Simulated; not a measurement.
Reaction (ligand exchange at the Si–C bond): `O=C=C=C[SiH3]` + `C[O][Al]([OH])[F]` → `C[O][Al]([F])[O][SiH3]` + `C=C=C=O`

Gas-phase electronic energies from the program, PBE0-D4/def2-TZVP geometries. CCSD(T)/CBS is the MP2 limit (def2-TZVPP, def2-QZVPP) plus CCSD(T) − MP2 in def2-TZVPP, frozen cores. This one scheme is used for every species. DFT in def2-TZVPP. B3LYP here is the variant with VWN-RPA as its local correlation; programs differ in this. Each species was taken in one conformer, which may not be the lowest.

```
             level  ΔE (kcal/mol)  difference from CCSD(T)/CBS
         r2SCAN-D4          -25.0                          0.6
          B3LYP-D4          -25.9                         -0.3
            r2SCAN          -25.0                          0.6
             B3LYP          -26.2                         -0.6
SCS-MP2/def2-TZVPP          -26.9                         -1.3
   CCSD/def2-TZVPP          -26.7                         -1.1
CCSD(T)/def2-TZVPP          -25.8                         -0.2
     HF/def2-QZVPP          -32.3                         -6.7
     MP2/CBS(def2)          -25.5                          0.1
    CCSD/CBS(def2)          -26.5                         -0.9
       CCSD(T)/CBS          -25.6                            0
```

Largest T1 diagnostic among the species: 0.018.

In def2-TZVPP, CCSD(T) changes the Hartree–Fock value by +6.0 kcal/mol (the triples alone add +1.0 kcal/mol) and MP2 changes it by +6.2 kcal/mol. From PBE to PBE0 (25 % exact exchange), in def2-TZVPP and without D4, ΔE moves by −2.0 kcal/mol.

CCSD(T)/CBS has its own doubt, a few kJ/mol and more with outer-core shells, so smaller differences from it don't rank the levels.

Wall-clock times of runs on species here (6 to 12 atoms): PBE0-D4/def2-TZVPP single point (4 runs), 1.2 to 4.1 s each on 2 threads, plus one NVIDIA H100 GPU for one of the runs; PBE0-D4/def2-TZVP vibrational analysis (3 runs), 38 s to 4 min each on 2 threads. They ran on various AMD EPYC and Arm Neoverse processors (where recorded). Some hosts and some GPUs were shared, so the times are rough. The program was a development build.
